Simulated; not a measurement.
Reactions of C4H6O2 (`CC(=O)CC=O`).

Calculated with an electronic-structure code (gas phase, PBE0-D4/def2-TZVP geometries, no zero-point term in ΔE). CBS: MP2 limit from def2 TZ/QZ plus the TZ coupled-cluster correction, frozen cores. This one scheme is used for every species, atoms too. Functionals use def2-TZVPP. Open shells (•) are unrestricted, without spin–orbit coupling. Spin–orbit coupling would lower the free atoms: a little for C, O. Each species was taken in one conformer, which may not be the lowest.

```tsv
reaction	CCSD/CBS(def2) (eV)	ωB97X-V (eV)	PBE0-D4 (eV)	HF/CBS(def2) (eV)
`CC(=O)CC=O` → `C=COC(C)=O`	-0.05	-0.04	-0.08	-0.06
`CC(=O)CC=O` → `O=CCC=O` + `[CH2]` (triplet)	4.75	5.00	4.87	3.36
`CC(=O)CC=O` → `C=CC(=O)OC`	0.03	0.06	0.04	0.02
`CC(=O)CC=O` + CH₃OH → `COCC=O` + `CC=O`	0.64	0.59	0.65	0.53
`CC(=O)CC=O` → `CC(=O)/C=C\O`	-0.18	-0.22	-0.38	0.04
`CC(=O)CC=O` → 4 C• + 6 H• + 2 O•	52.52	53.66	54.01	38.32
`CC(=O)CC=O` → `CC(=O)C=O` + `[CH2]` (triplet)	4.56	4.80	4.69	3.17
`CC(=O)CC=O` → `CC1(C=O)CO1`	1.01	0.95	0.93	1.24
`CC(=O)CC=O` + `CCC=O` → `CCC(=O)CC(C)=O` + `C=O`	-0.04	-0.04	-0.03	0.06
`CC(=O)CC=O` + H₂ → `CC(C)=O` + `C=O`	-0.40	-0.33	-0.31	-0.57
```

Give the CCSD(T)/CBS values in the same order. (An estimate is asked.)

Computed: -0.07, 4.87, 0.01, 0.65, -0.25, 53.49, 4.67, 1.00, -0.06, -0.34 eV.

Largest T1 diagnostic: 0.017, for `CC(=O)/C=C\O`.

Wall times of runs on species here (2 to 18 atoms): PBE0-D4/def2-TZVPP single point (16 runs), 0.05 to 7.5 s each on 2 to 4 threads, plus one NVIDIA H100 GPU for one of the runs; PBE0-D4/def2-TZVP vibrational analysis (14 runs), 0.15 s to 5.7 min each on 2 to 4 threads. They ran on various AMD EPYC, Arm Neoverse and Intel Xeon processors (where recorded). Some hosts and some GPUs were shared, so the times are rough. The program was a development build.
